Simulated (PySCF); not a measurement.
Core-level binding energies of `C[C](=O)[GeH2][C](=O)O`

Species: C3H6GeO3.
SMILES with atom numbers: `[CH3:1][C:2](=[O:3])[GeH2:4][C:5](=[O:6])[OH:7]`

Computed, not measured: delta-SCF UKS SCAN, pcX-2 on the ionised atom, pcseg-1 elsewhere, spin-free X2C in PySCF. Binding energies are ΔSCF values: E(core-ionised, relaxed orbitals) − E(ground state) at a fixed geometry, referred to the vacuum level.

Problem. What binding energy does each computed site have?

Solution. 
```tsv
atom(s)	bonded to	level	binding energy (eV)	above the level's lowest (eV)	count
O7	C and H	O 1s	540.18	+2.29	1
O6	C (double bond)	O 1s	538.02	+0.13	1
O3	C (double bond)	O 1s	537.89	0.00	1
C5	O (double bond), O and Ge	C 1s	294.37	+3.34	1
C2	O (double bond), C and Ge	C 1s	293.16	+2.13	1
C1	C and 3 H	C 1s	291.03	0.00	1
```

The listed C 1s values span 3.34 eV, from C1 (bonded to C and 3 H) to C5 (bonded to O (double bond), O and Ge).

Lowest listed O 1s: O3, bonded to C (double bond). Highest, 2.29 eV above it: O7, bonded to C and H. The widest gap between neighbouring values is 2.16 eV, between 538.02 and 540.18 eV.

Problem. Which photon wavelength matches the O 1s of O6 threshold?

Solution. λ = hc/E = 12398.42 eV Å / 538.02 eV = 23.045 Å.

Spin contamination (⟨S²⟩ against 0.75 for a pure doublet) is marked for C 1s of C5 (0.92), which makes this value less certain. No level of germanium is listed. Isolated species at its PBE0-D3(BJ)/def2-SVP geometry (one conformer only).

Shape of the structure used: `[CH3:1][C:2](=[O:3])[GeH2:4][C:5](=[O:6])[OH:7]`: C1–C2–Ge4–C5 -56°, C2–Ge4–C5–O6 39°, H–O7–C5–Ge4 180°.

Run time: the PySCF run behind this (13 atoms in its input) needed 46 s on one thread of Arm Neoverse V2, with a peak memory of 0.63 GiB. The host was shared with other jobs.
